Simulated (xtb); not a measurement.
CaCl2, singlet, at a GFN2-xTB geometry (such geometries of metal compounds can be far from the true shape), atoms displaced at random by about 0.06 Å a coordinate; xtb with GFN2-xTB.

A correct input:

Input for xtb:
```
$ xtb mol.xyz --gfn 2 --chrg 0 --uhf 0 --opt --json

# file mol.xyz
3

Ca     0.10907963    -0.72923858     0.04384037
Cl     1.27034413     0.86070129    -1.36867449
Cl    -1.53261955     0.21691498     1.43506296
```

It converges to -9.65817 Eh.

Edit:
```diff
-$ xtb mol.xyz --gfn 2 --chrg 0 --uhf 0 --opt --json
+$ xtb mol.xyz --gfn 2 --chrg 0 --uhf 0 --opt --charge=0 --json
```

**Question.** What does the program do after this edit?

**Answer.** An option is misspelt. The program ignores the option; the run is otherwise unchanged.

Edit:
```diff
-$ xtb mol.xyz --gfn 2 --chrg 0 --uhf 0 --opt --json
+$ xtb mol.xyz --gfn 3 --chrg 0 --uhf 0 --opt --json
```

**Question.** Predict the outcome of the edited job.

**Answer.** --gfn 3 names no method. The program accepts it and gives the same energy as the correct input, -9.65817 Eh, so here the slip does no harm.

Edit:
```diff
-$ xtb mol.xyz --gfn 2 --chrg 0 --uhf 0 --opt --json
+$ xtb mol.xyz --gfn 2 --chrg 0 --uhf 0 --opt --alpb heaxne --json
```

**Question.** What does the program do after this edit?

**Answer.** The solvent name is misspelt. The program stops before any SCF cycle: `-1- solv_model_loadInternalParam: solvent: 'heaxne' is not parametrized`.
